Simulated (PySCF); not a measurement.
Species: C2H5F3SSi.
SMILES: `CS[SiH2]C(F)(F)F`

Computed, not measured: PySCF 2.14.0, density-fitted response routines, TDDFT CAM-B3LYP/def2-SVPD, vertical, gas phase, core orbitals frozen in the response. Isolated species at its GFN2-xTB geometry (one conformer only). Torsions of this conformer, `[CH3:1][S:2][SiH2:3][C:4]([F:5])([F:6])[F:7]`: C1–S2–Si3–C4 -179°, S2–Si3–C4–F5 60°.

Broadening: Gaussians 0.4 eV wide at half height, area fixed by f = 4.319×10⁻⁹ ∫ε dν̃. The width is an assumption, not a result. The curve ends short of the highest state used, and states not computed would add to its high-energy end.

(λ (nm), ε (L mol⁻¹ cm⁻¹)): (167.1, 1234), (170.1, 496), (173.2, 250), (176.2, 145), (179.2, 74), (182.2, 38), (185.2, 59), (188.3, 191), (191.3, 461), (194.3, 768), (197.3, 906), (200.3, 779), (203.4, 492), (206.4, 243), (209.4, 100), (212.4, 53), (215.4, 68), (218.4, 121), (221.5, 190), (224.5, 240), (227.5, 251), (230.5, 220), (233.5, 164), (236.6, 103), (239.6, 57), (242.6, 28), (245.6, 12), (248.6, 5), (251.7, 2), (254.7, 0)

Problem. Where are the band maxima, and which computed states make them?

Solution. 227 nm (5.47 eV), ε about 250, made up of S1 (100%); 197 nm (6.28 eV), ε about 910, made up of S2 (100%) (ε in L mol⁻¹ cm⁻¹; maxima over ε = 5, shares over 10%). At its high-energy end, 7.42 eV, the curve is still rising (ε about 1200, from S5, S6 and S7). The states used: S1 5.47 eV (f 0.0037); S2 6.28 eV (f 0.013); S3 6.89 eV (f 0.0002); S4 7.15 eV (f 0.0021); S5 7.44 eV (f 0.0045); S6 7.64 eV (f 0.018); S7 7.85 eV (f 0.127); S8 8.02 eV (f 0.033).

Problem. What would ε be at 6.28 eV, the highest of these maxima, with half the width (0.2 eV)?

Solution. About 1810 L mol⁻¹ cm⁻¹ against 906, a factor of about 2.00; a lone state at its own centre would give exactly 2.

Problem. Coming from long wavelengths, where does ε first pass 100 L mol⁻¹ cm⁻¹?

Solution. At about 237 nm (5.24 eV), 0.23 eV below S1.

Problem. On this curve, what absorbance would a 10⁻⁵ mol/L sample give at 248 nm over a 1 cm path?

Solution. 248 nm is 4.999 eV, where ε is about 5.6 L mol⁻¹ cm⁻¹, so A = ε c l ≈ 5.6e-05 (Beer–Lambert, with the gas-phase spectrum and the assumed width).

The run took 71 s wall (grids of density and orbitals included) on Arm Neoverse N1, one thread, no GPU, shared host, and the process peaked at 0.89 GiB of memory.
